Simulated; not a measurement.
One change: `[CH3][AlH][S][GaH2]` becomes `[CH3][AlH][S]C`.

PBE0-D4/def2-TZVP geometries, multiplicity 1. Each molecule was computed in one conformer, which needn't be the lowest.

Scalar relativity is left out up to krypton.

```csv
property,`[CH3][AlH][S][GaH2]`
HOMO energy (ωB97M-V/def2-TZVPP) / eV,-9.98
HOMO–LUMO gap (B3LYP/def2-TZVPP) / eV,5.80
zero-point energy (PBE0-D4/def2-TZVP) / kJ/mol,152.7
size of the dipole moment (PBE/def2-TZVPP) / D,0.85
LUMO energy (ωB97M-V/def2-TZVPP) / eV,0.15
LUMO energy (PBE0/def2-TZVPP) / eV,-1.55
```

(1) Give the same properties after the change, and the shifts. (Best estimate.)

Answers

(1) The calculation gave: 
| property | `[CH3][AlH][S]C` | shift |
| --- | --- | --- |
| HOMO energy (ωB97M-V/def2-TZVPP) / eV | -9.20 | 0.78 |
| HOMO–LUMO gap (B3LYP/def2-TZVPP) / eV | 5.77 | -0.03 |
| zero-point energy (PBE0-D4/def2-TZVP) / kJ/mol | 214.1 | 61.4 |
| size of the dipole moment (PBE/def2-TZVPP) / D | 2.14 | 1.29 |
| LUMO energy (ωB97M-V/def2-TZVPP) / eV | 0.77 | 0.62 |
| LUMO energy (PBE0/def2-TZVPP) / eV | -0.83 | 0.72 |

With PBE0 the HOMO rises by 0.83 eV and the LUMO rises by 0.72 eV, so the gap narrows by about 0.11 eV. PBE moves the HOMO by 0.87 eV and ωB97M-V by 0.78 eV. The zero-point energy changes by 61.4 kJ/mol with +3 modes. Dipoles are sizes alone; their direction can turn.

Positive LUMOs are unbound, so they and the gaps depend on the basis.

B3LYP here is the variant with VWN-RPA as its local correlation; programs differ in this.

Wall times of runs on species here (10 to 11 atoms): PBE0-D4/def2-TZVPP single point (2 runs), 2.4 to 3.9 s each; B97M-V/def2-TZVPP single point (2 runs), 5 to 9 s each; wB97M-V/def2-TZVPP single point (2 runs), 7.5 to 11 s each; PBE0-D4/def2-TZVP relaxation (2 runs), 98 s to 2 min each; PBE0-D4/def2-TZVP vibrational analysis (2 runs), 94 s to 4.1 min each. They ran on 2 to 4 threads of AMD EPYC 9R14 (where recorded). Some hosts were shared, and the program was a development build.
